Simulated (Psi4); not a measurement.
Br₃In, triplet, at a GFN2-xTB geometry (such geometries of metal compounds can be far from the true shape) (a higher spin typed on purpose: for a closed-shell molecule this is an excited state) (core potentials on In).

Here is a job for Psi4.
```
memory 2 GB

molecule {
0 3
In   -0.31221422    0.34829714    0.72257890
Br   -1.81727600   -1.60136639   -0.49182942
Br    0.13534756    2.03252745   -1.39974133
Br    2.11902836   -0.91877705    0.87996029
}

set {
  basis def2-sv(p)
  reference uks
}

energy('pbe')
print_variables()
```

Task: What does this run give for the <S^2>, number of basis functions, nuclear repulsion energy, total energy?

Result: 
```json
{
  "<S^2>": "2.002",
  "number_of_basis_functions": "122",
  "nuclear_repulsion_energy": "885.3016 Eh",
  "total_energy": "-7910.5796 Eh"
}
```

These values belong to the state on which the SCF converged, which isn't shown to be the lowest.
